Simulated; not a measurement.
Consider the formal exchange of groups at the Si–O bond: `O[Si]([SiH3])(Cl)Cl` + `CC(C)(C)C` → `C[Si]([SiH3])(Cl)Cl` + `CC(C)(C)O`.

Program: an electronic-structure code. Geometries: PBE0-D4/def2-TZVP. ΔE: electronic, gas phase. CBS: MP2 limit from def2 TZ/QZ plus the TZ coupled-cluster correction, frozen cores. Functionals use def2-TZVPP. Each species was taken in one conformer, which may not be the lowest.

| level | ΔE (kJ/mol) |
| --- | --- |
| r2SCANh-D4 | 119.2 |
| CAM-B3LYP-D4 | 121.6 |
| PBE-QIDH | 123.2 |
| BLYP | 114.2 |
| r2SCANh | 118.9 |
| r2SCAN0 | 120.6 |
| HF/def2-SVP | 109.6 |
| HF/def2-TZVPP | 125.6 |

Question: What does CCSD(T)/CBS give? (An estimate is asked.)

Answer: Computed: +124.2 kJ/mol. The listed levels differ from it by -5.0, -2.6, -1.0, -10.0, -5.3, -3.6, -14.6, 1.4 kJ/mol.

Largest T1 diagnostic among the species: 0.011.

Leaving LDA and LC-ωPBE aside and taking each functional with its dispersion term where it has one, the values, not all of them listed here, spread over 12.8 kJ/mol, from PBE-D4 to BHLYP-D4. LDA lies +3.9 kJ/mol from PBE without D4. From PBE to PBE0 (25 % exact exchange), in def2-TZVPP and without D4, ΔE moves by +4.3 kJ/mol. At CCSD(T), def2-SVP lies −11.5 kJ/mol from the extrapolated value and def2-TZVPP −0.2 kJ/mol.

CCSD(T)/CBS has its own doubt, a few kJ/mol and more with outer-core shells, so smaller differences from it don't rank the levels.

Wall-clock times of runs on species here (9 to 17 atoms): PBE-D4/def2-TZVPP single point (4 runs), 2.1 to 15 s each on 2 to 4 threads, plus one NVIDIA H100 GPU for one of the runs; PBE0-D4/def2-TZVP vibrational analysis (2 runs), 1.8 to 3.2 min each on 4 threads. They ran on various AMD EPYC, Arm Neoverse and Intel Xeon processors (where recorded). Some hosts and some GPUs were shared with other jobs. The program was a development build.
